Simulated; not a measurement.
Trial structure: H7NSi3 (intended: SMILES N1[SiH2][SiH2][SiH2]1), every atom displaced at random, sigma 0.10 A.

```xyz
11

N     -1.3211    -0.1703     0.4836
Si    -0.4059     1.4348     0.0923
Si     1.2020    -0.1121    -0.6081
Si    -0.5695    -1.3603    -0.0426
H     -1.5751    -0.1164     1.3248
H     -0.0317     2.0574     1.6187
H     -0.8410     2.3078    -0.9870
H      1.8892     0.1410    -1.9112
H      2.5351    -0.0047     0.5509
H     -0.8161    -1.9172    -1.3056
H     -0.0660    -2.2601     0.7843
```
Charge 0, spin multiplicity 1.

Question: Where does a relaxation with PBE0/def2-TZVP, restricted take it?

Answer: After 12 energy evaluations the energy has fallen by 87.0 kcal/mol and the intended bonds are there. Against the start: Newly counted as bonds: Si3–H9 (1.77 → 1.49 Å). The end point (C2v): minimum.

Final geometry:
```xyz
11

N     -1.2317    -0.0361     0.4783
Si    -0.2742     1.4045     0.2775
Si     1.4452     0.0421    -0.5612
Si    -0.3179    -1.4221    -0.0478
H     -2.1716    -0.0635     0.8436
H     -0.0138     2.1283     1.5558
H     -0.8813     2.3964    -0.6571
H      1.7995     0.2020    -1.9957
H      2.6819    -0.0697     0.2554
H     -0.9520    -2.1571    -1.1807
H     -0.0841    -2.4247     1.0320
```

Bonds are judged by distance (1.2 times the sum of covalent radii, 1.32 for bridging hydrogen, 1.5 where pieces are held stiffly; atoms across a flat four-ring of two O, N, S or halogen bridges, and doubly bridged s-block atoms, are not joined).
